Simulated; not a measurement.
A geometry optimisation was started from the structure below. CH6Si2, drawn as [CH][SiH2][SiH3].

```xyz
9

Si     0.8515    -0.4307    -0.3000
C      1.6781     1.2236    -0.5534
Si    -1.2972    -0.1133     0.2185
H      1.5180    -1.1492     0.7962
H      0.9454    -1.2213    -1.5361
H      1.6040     1.8199     0.3791
H     -1.3881     0.6812     1.4524
H     -1.9627     0.6052    -0.8783
H     -1.9491    -1.4155     0.4216
```
Charge 0, spin multiplicity 1.

Calculation: B3LYP (VWN5)/def2-TZVP, restricted.

After 26 energy evaluations the energy has fallen by 74.7 kcal/mol and it rearranges, SMILES [SiH2]=C[SiH3]. Against the intended bonding: No longer counted as bonds: Si1–Si3 (2.23 → 3.15 Å). Newly counted as bonds: C2–Si3 (3.35 → 1.84 Å). The end point (Cs): minimum.

Final geometry:
Distances (Å): Si1–C2 1.705, Si1–H4 1.476, Si1–H5 1.474, C2–Si3 1.845, C2–H6 1.087, Si3–H7 1.486, Si3–H8 1.486, Si3–H9 1.485; angles (°): C2–Si1–H4 123.6, C2–Si1–H5 122.4, H4–Si1–H5 114.0, Si1–C2–Si3 125.3, Si1–C2–H6 117.1, Si3–C2–H6 117.6, C2–Si3–H7 111.7, C2–Si3–H8 111.7, C2–Si3–H9 109.7, H7–Si3–H8 106.9, H7–Si3–H9 108.3, H8–Si3–H9 108.3.

Another start of this set ends 5.04 kcal/mol lower at this level (C1[SiH2][SiH2]1; C2v). Bonds are judged by distance (1.2 times the sum of covalent radii, 1.32 for bridging hydrogen, 1.5 where pieces are held stiffly; atoms across a flat four-ring of two O, N, S or halogen bridges, and doubly bridged s-block atoms, are not joined).

The first relaxation and Hessian took about 5 core-minutes (a rough figure).
